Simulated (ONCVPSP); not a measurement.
Logarithmic derivatives: astatine (At), ONCV

- Element: At
- Generator: ONCVPSP 4.0.1
- Type: optimised norm-conserving Vanderbilt (ONCV)
- Functional: LDA (Perdew-Zunger)
- Relativity: scalar-relativistic
- Frozen core: [Kr] 4d10 4f14
- Valence charge: 25
- Reference configuration: 5s2 5p6 5d10 6s1.75 6p5.25
- Partial waves: 5s+6s: rc 1.45 bohr, ncon 4, nbas 9, qcut 10.1 1/bohr, 2 projectors; 5p+6p: rc 1.60 bohr, ncon 4, nbas 7, qcut 7.2 1/bohr, 2 projectors; 5d: rc 1.15 bohr, ncon 4, nbas 7, qcut 8.3 1/bohr, local
- Local potential: the d channel
- Core correction: Teter function, fcfact 5.75, rcfact 1.75

The phase is arctan(r·R′/R) of the radial function R(r), unwrapped; energies in Ha, scanned from -8 to 5 Ha. A pole is an energy at which the radial function vanishes at the test radius. The pseudo phase is shifted by a multiple of π to meet the all-electron one at the reference energy, and phase errors are pseudo minus all-electron; the curves can meet again beyond the range given. Levels narrower than the energy grid can be missing from the lists of poles.

**Question.** For each channel, where are the poles, and over which energies does the pseudopotential scatter like the atom?

**Answer.**

| channel | radius (bohr) | reference energy (Ha) | poles, all-electron | poles, pseudo | unbroken range about the reference energy with phases within 0.05 rad | phase error 1 Ha above the reference energy (rad) |
| --- | --- | --- | --- | --- | --- | --- |
| s | 1.47 | -0.73 | -6.64 | -6.64, 4.53 | below 4.4 | -0.003 |
| p | 1.62 | -0.26 | -4.05 | -4.05 | the whole range | +0.000 |
| d | 1.17 | -1.47 | 2.63 | 2.46 | the whole range | -0.001 |

Phases in the p channel:

| E (Ha) | all-electron | pseudo |
| --- | --- | --- |
| -7.96 | 1.348 | 1.348 |
| -7.24 | 1.324 | 1.324 |
| -6.52 | 1.289 | 1.289 |
| -5.80 | 1.222 | 1.222 |
| -5.08 | 0.995 | 0.995 |
| -4.36 | -1.306 | -1.306 |
| -3.64 | -1.698 | -1.698 |
| -2.92 | -1.807 | -1.807 |
| -2.20 | -1.899 | -1.898 |
| -1.48 | -2.021 | -2.021 |
| -0.76 | -2.238 | -2.238 |
| -0.04 | -2.728 | -2.728 |
| 0.68 | -3.594 | -3.593 |
| 1.40 | -4.146 | -4.146 |
| 2.12 | -4.384 | -4.383 |
| 2.84 | -4.506 | -4.505 |
| 3.56 | -4.580 | -4.579 |
| 4.28 | -4.631 | -4.631 |
| 5.00 | -4.671 | -4.670 |

Timing: the ONCVPSP run behind this took 4.1 s of wall time on one thread (processor not recorded).
